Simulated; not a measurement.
The numbers below are computed, except where a source is named.
Species: the radon ion Rn+. Configuration: [Hg] 6p5.

Code: a radial shooting solver on a logarithmic mesh with Libxc functionals. Model: scalar-relativistic Kohn-Sham, r2SCAN, spin-polarised, spherical densities, finite nucleus; open shells are filled with parallel spins first (spin-orbit coupling, left out, can overturn this in heavy ions); meta-GGA in the generalised Kohn-Sham scheme; Fermi nuclear charge, rms radius 5.6915 fm.

Energy parts (eV):
total: -640822.00
kinetic: 734353.42
electron-nucleus: -1606539.73
Hartree: 242787.35
exchange-correlation: -11423.05

Orbitals (lengths in bohr, moments of r in powers of bohr; <r^-3> diverges for s and p1/2; r(max) is where P^2 peaks):
[
 {"orbital": "1s up", "occ.": "1", "eigenvalue (eV)": "-98678.50", "<r^-3>": "-", "<r^2>": "0.0003154", "<r^4>": "2.787e-07", "r(max)": "0.009126"},
 {"orbital": "1s down", "occ.": "1", "eigenvalue (eV)": "-98678.46", "<r^-3>": "-", "<r^2>": "0.0003154", "<r^4>": "2.787e-07", "r(max)": "0.009126"},
 {"orbital": "2s up", "occ.": "1", "eigenvalue (eV)": "-18010.24", "<r^-3>": "-", "<r^2>": "0.004752", "<r^4>": "0.00003937", "r(max)": "0.05340"},
 {"orbital": "2s down", "occ.": "1", "eigenvalue (eV)": "-18010.24", "<r^-3>": "-", "<r^2>": "0.004752", "<r^4>": "0.00003937", "r(max)": "0.05340"},
 {"orbital": "2p up", "occ.": "3", "eigenvalue (eV)": "-15275.43", "<r^-3>": "35860", "<r^2>": "0.004120", "<r^4>": "0.00003380", "r(max)": "0.04490"},
 {"orbital": "2p down", "occ.": "3", "eigenvalue (eV)": "-15275.41", "<r^-3>": "35860", "<r^2>": "0.004120", "<r^4>": "0.00003380", "r(max)": "0.04490"},
 {"orbital": "3s up", "occ.": "1", "eigenvalue (eV)": "-4437.347", "<r^-3>": "-", "<r^2>": "0.03043", "<r^4>": "0.001397", "r(max)": "0.1506"},
 {"orbital": "3s down", "occ.": "1", "eigenvalue (eV)": "-4437.336", "<r^-3>": "-", "<r^2>": "0.03043", "<r^4>": "0.001397", "r(max)": "0.1506"},
 {"orbital": "3p up", "occ.": "3", "eigenvalue (eV)": "-3660.930", "<r^-3>": "8493", "<r^2>": "0.03194", "<r^4>": "0.001598", "r(max)": "0.1518"},
 {"orbital": "3p down", "occ.": "3", "eigenvalue (eV)": "-3660.914", "<r^-3>": "8493", "<r^2>": "0.03194", "<r^4>": "0.001598", "r(max)": "0.1518"},
 {"orbital": "3d up", "occ.": "5", "eigenvalue (eV)": "-2914.208", "<r^-3>": "994.5", "<r^2>": "0.02653", "<r^4>": "0.001231", "r(max)": "0.1240"},
 {"orbital": "3d down", "occ.": "5", "eigenvalue (eV)": "-2914.191", "<r^-3>": "994.5", "<r^2>": "0.02653", "<r^4>": "0.001231", "r(max)": "0.1240"},
 {"orbital": "4s up", "occ.": "1", "eigenvalue (eV)": "-1072.889", "<r^-3>": "-", "<r^2>": "0.1434", "<r^4>": "0.02948", "r(max)": "0.3374"},
 {"orbital": "4s down", "occ.": "1", "eigenvalue (eV)": "-1072.857", "<r^-3>": "-", "<r^2>": "0.1434", "<r^4>": "0.02948", "r(max)": "0.3374"},
 {"orbital": "4p up", "occ.": "3", "eigenvalue (eV)": "-817.6611", "<r^-3>": "2144", "<r^2>": "0.1650", "<r^4>": "0.03995", "r(max)": "0.3574"},
 {"orbital": "4p down", "occ.": "3", "eigenvalue (eV)": "-817.6288", "<r^-3>": "2144", "<r^2>": "0.1650", "<r^4>": "0.03995", "r(max)": "0.3574"},
 {"orbital": "4d up", "occ.": "5", "eigenvalue (eV)": "-535.4592", "<r^-3>": "225.4", "<r^2>": "0.1830", "<r^4>": "0.05221", "r(max)": "0.3621"},
 {"orbital": "4d down", "occ.": "5", "eigenvalue (eV)": "-535.4221", "<r^-3>": "225.4", "<r^2>": "0.1830", "<r^4>": "0.05220", "r(max)": "0.3621"},
 {"orbital": "4f up", "occ.": "7", "eigenvalue (eV)": "-228.4478", "<r^-3>": "47.89", "<r^2>": "0.1964", "<r^4>": "0.07212", "r(max)": "0.3216"},
 {"orbital": "4f down", "occ.": "7", "eigenvalue (eV)": "-228.4058", "<r^-3>": "47.90", "<r^2>": "0.1964", "<r^4>": "0.07210", "r(max)": "0.3216"},
 {"orbital": "5s up", "occ.": "1", "eigenvalue (eV)": "-214.5646", "<r^-3>": "-", "<r^2>": "0.6648", "<r^4>": "0.6276", "r(max)": "0.7208"},
 {"orbital": "5s down", "occ.": "1", "eigenvalue (eV)": "-214.4698", "<r^-3>": "-", "<r^2>": "0.6652", "<r^4>": "0.6280", "r(max)": "0.7209"},
 {"orbital": "5p up", "occ.": "3", "eigenvalue (eV)": "-140.1587", "<r^-3>": "441.8", "<r^2>": "0.8539", "<r^4>": "1.063", "r(max)": "0.8006"},
 {"orbital": "5p down", "occ.": "3", "eigenvalue (eV)": "-140.0980", "<r^-3>": "441.4", "<r^2>": "0.8537", "<r^4>": "1.061", "r(max)": "0.8008"},
 {"orbital": "5d up", "occ.": "5", "eigenvalue (eV)": "-56.8188", "<r^-3>": "34.47", "<r^2>": "1.328", "<r^4>": "2.824", "r(max)": "0.9336"},
 {"orbital": "5d down", "occ.": "5", "eigenvalue (eV)": "-56.7016", "<r^-3>": "34.58", "<r^2>": "1.320", "<r^4>": "2.779", "r(max)": "0.9335"},
 {"orbital": "6s up", "occ.": "1", "eigenvalue (eV)": "-31.8224", "<r^-3>": "-", "<r^2>": "3.857", "<r^4>": "22.04", "r(max)": "1.650"},
 {"orbital": "6s down", "occ.": "1", "eigenvalue (eV)": "-31.0151", "<r^-3>": "-", "<r^2>": "3.838", "<r^4>": "21.91", "r(max)": "1.644"},
 {"orbital": "6p up", "occ.": "3", "eigenvalue (eV)": "-16.6770", "<r^-3>": "53.50", "<r^2>": "6.147", "<r^4>": "57.79", "r(max)": "2.023"},
 {"orbital": "6p down", "occ.": "2", "eigenvalue (eV)": "-15.8040", "<r^-3>": "53.33", "<r^2>": "6.225", "<r^4>": "59.92", "r(max)": "2.021"}
]

The highest occupied level is 6p down at -15.804 eV. Summed over all electrons, <r^2> = 64.68 bohr^2, which gives a Langevin (diamagnetic) susceptibility term of -51.2 x 10^-6 cm^3/mol. The density falls to 0.001 e/bohr^3 at r = 4.25 bohr. The electron density at the nucleus is 4.092e+06 e/bohr^3 (large components only).

Cost: the run behind this took 0.33 s of wall time on one thread (processor not recorded).
